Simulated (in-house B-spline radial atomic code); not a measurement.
Atomic self-consistent-field run: the astatine ion At⁸⁺ (an excited or competing configuration). Method: Dirac-Hartree-Fock, average of the jj configuration, Fermi nucleus of rms radius 5.53912 fm. Calculated with an all-electron radial atomic-structure program (B-spline basis).

In the input, a minus or plus after the letter marks the j = l - 1/2 or j = l + 1/2 subshell.

Command:
```bash
python run_scf.py task.json out
```
Settings (nuclear radius in fm, mass in u):
```
Z                85
configuration    1s2 2s2 2p6 3s2 3p6 3d10 4s2 4p6 4d10 4f14 5s2 5p6 5d-3 5d+6
hamiltonian      dirac
method           hf
spin_polarised   False
nucleus          fermi
rms_radius       5.53912
atomic_mass      209.98715
speed_of_light   137.035999084
```

Output (hartree, bohr):
```
 radial grid: 66 intervals, B-splines of order 8, outer radius 16.6667 bohr

 iter        energy (Eh)    residual
    1      -22883.159211    1.22e+00
    2      -22892.541944    2.80e-01
    3      -22893.844588    8.33e-02
    4      -22893.919782    3.09e-02
    5      -22893.929489    6.35e-03
    6      -22893.930063    2.78e-03
    7      -22893.930151    4.34e-05
    8      -22893.930151    9.40e-06
    9      -22893.930151    7.78e-07

 total energy                    -22893.93015
 kinetic                           26980.0574
 electron-nucleus                 -57908.9840
 electron-electron                  8034.9964

 first-order corrections (not in the total)
   Gaunt                            31.5038
   retardation                      -3.3374
   frequency dependence             -0.6756
   self-energy                      24.2700
   Uehling                          -5.4022
   Wichmann-Kroll                    0.2609
   recoil                            0.0352

 orbital      occ     eigenvalue          <r>       <r^2>       <1/r>     <1/r^3>       <r^4>       r_max    small
 1s1/2      2.000     -3546.1528    0.0152882  0.00032527     107.136           - 2.95758e-07    0.009303  1.06e-01
 2s1/2      2.000      -651.9087    0.0635597  0.00485147     26.6755           - 4.16814e-05     0.05453  2.47e-02
 2p1/2      2.000      -625.9565    0.0520307  0.00340406     26.5833           - 2.44987e-05      0.0397  2.47e-02
 2p3/2      4.000      -530.2769    0.0612887  0.00457663     20.7915     26512.5  4.1189e-05     0.04773  2.15e-02
 3s1/2      2.000      -164.8646      0.16506   0.0313271     9.77942           -  0.00148988      0.1534  8.37e-03
 3p1/2      2.000      -153.1793     0.155933   0.0284398     9.67575           -  0.00128892      0.1428  8.30e-03
 3p3/2      4.000      -131.3512     0.172662   0.0346566     8.16225     6381.39  0.00188743      0.1588  7.38e-03
 3d3/2      4.000      -112.5360     0.149899   0.0263809     8.04352     1118.87  0.00123166      0.1232  7.24e-03
 3d5/2      6.000      -107.9935     0.154933   0.0280553      7.7152     899.938  0.00137722      0.1275  6.99e-03
 4s1/2      2.000       -43.4028     0.362864    0.148663       4.151           -   0.0317538      0.3439  2.90e-03
 4p1/2      2.000       -38.2390     0.363367    0.150257     4.03971           -   0.0332271      0.3412  2.81e-03
 4p3/2      4.000       -32.7207     0.396637    0.178747     3.53967     1606.02   0.0469112      0.3725  2.48e-03
 4d3/2      4.000       -24.3395     0.399005    0.183707     3.34103     258.918   0.0527782      0.3631  2.27e-03
 4d5/2      6.000       -23.3147     0.409227    0.192947      3.2305     203.993   0.0579732      0.3725  2.18e-03
 4f5/2      6.000       -12.3381     0.412588    0.201404     2.91229      46.527   0.0754795      0.3262  1.82e-03
 4f7/2      8.000       -12.0989     0.418526    0.207191     2.86806     43.9571   0.0799362      0.3306  1.78e-03
 5s1/2      2.000       -11.7086     0.792782    0.701916     1.74499           -    0.696307      0.7398  8.03e-04
 5p1/2      2.000        -9.7289     0.833296    0.778723     1.64065           -    0.871859      0.7689  7.30e-04
 5p3/2      4.000        -8.6399      0.90806    0.923415     1.46656     317.845      1.2211      0.8378  6.31e-04
 5d3/2      3.000        -5.7178      1.04236     1.22929     1.25465     41.2818     2.26358      0.9316  4.83e-04
 5d5/2      6.000        -5.5621      1.07135     1.29702     1.21193     31.6424     2.51213      0.9571  4.56e-04

 Slater integrals (Eh)
   F0(5p1/2,5p1/2)               1.077625
   F0(5p1/2,5p3/2)               1.029238
   G2(5p1/2,5p3/2)               0.541021
   F0(5p1/2,5d3/2)               0.948290
   G1(5p1/2,5d3/2)               0.582993
   F0(5p1/2,5d5/2)               0.931132
   G3(5p1/2,5d5/2)               0.348941
   F0(5p3/2,5p3/2)               0.988927
   F2(5p3/2,5p3/2)               0.538117
   F0(5p3/2,5d3/2)               0.918114
   F2(5p3/2,5d3/2)               0.486954
   G1(5p3/2,5d3/2)               0.613497
   G3(5p3/2,5d3/2)               0.386976
   F0(5p3/2,5d5/2)               0.903057
   F2(5p3/2,5d5/2)               0.475873
   G1(5p3/2,5d5/2)               0.593042
   G3(5p3/2,5d5/2)               0.374091
   F0(5d3/2,5d3/2)               0.862412
   F2(5d3/2,5d3/2)               0.460996
   F0(5d3/2,5d5/2)               0.850443
   F2(5d3/2,5d5/2)               0.454939
   G2(5d3/2,5d5/2)               0.454056
   G4(5d3/2,5d5/2)               0.308728
   F0(5d5/2,5d5/2)               0.839123
   (list cut)
```

Cost of the run: 1.2 s on 1 thread of Arm Neoverse V2, on a shared host.

For the Dirac Hamiltonian the kinetic term is c α·p + (β - 1)c².
